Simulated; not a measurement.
# One elementary step

Start structure (SiN₂H₉Cl, closed shell), relaxed at PBE0-D4/def2-TZVP:

Si1  (-1.567, -0.581, 0.320)
H2  (-0.946, -1.187, -0.882)
H3  (-1.814, -1.443, 1.497)
H4  (-1.381, 0.874, 0.538)
Cl5  (-3.584, -0.496, -0.421)
H6  (1.072, -0.053, 0.388)
N7  (0.526, -0.633, 1.039)
H8  (1.713, 0.649, -2.000)
N9  (1.537, 1.168, -1.147)
H10  (0.909, -1.571, 1.044)
H11  (0.622, -0.254, 1.974)
H12  (2.258, 1.874, -1.072)
H13  (0.655, 1.653, -1.278)
(Å)

The step: SiH₃Cl ([SiH3][Cl]) + NH₃ + NH₃ → SiNH₄Cl ([NH2][SiH2][Cl]) + NH₃ + H₂; bonds formed: H2–H8, H6–N9; dative contacts that become bonds: Si1–N7; bonds broken: Si1–H2, H6–N7, H8–N9. Computed with an electronic-structure code (basis: def2-TZVPP and def2-QZVPP); correlated methods freeze the cores. Extrapolation: Hartree–Fock as exp(−7.88 √X), correlation as X^−2.97. Energies below are by CCSD(T) at an estimated basis limit (MP2 extrapolated from triple and quadruple zeta, plus CCSD(T) − MP2 in triple zeta).

Problem. What are the electronic barrier and the energy of the step, from the start structure to the end structure? (Judge from chemistry; the value comes from the calculation.)

Solution. By the calculation: Barrier 1.467 eV; step energy -0.192 eV (downhill); reverse barrier, their difference, 1.659 eV. Barrier and step energy count from the start structure, the reverse barrier from the end structure.

The saddle point: One imaginary mode of 231i cm⁻¹.
```
  pair  start (Å)  saddle (Å)  end (Å)
Si1–N7       2.21        1.79     1.69
 H2–H8       3.42        1.27     0.75
 H6–N9       2.02        1.04     1.01
Si1–H2       1.48        1.66     4.33
 H6–N7       1.03        2.01     3.67
 H8–N9       1.01        1.12     3.34
```

Zero-point energy (harmonic, PBE0-D4): ZPE is 2.791 eV at the start and 2.751 eV at the saddle, so the barrier goes from 1.467 to 1.426 eV.

T1 diagnostic: at most 0.010.

Labels in which every atom is bracketed show which atoms are joined, not bond orders.

For scale, one of the runs: CCSD(T)/def2-TZVPP, 272 basis functions, launched by `dft run in.yaml --threads 8 --pin off --events-out ev --progress --plain --max-ram 19148MiB`. The run took 110 s on 8 CPU threads of an Arm Neoverse V1 (shared host), with 7 GiB of host memory at its peak.
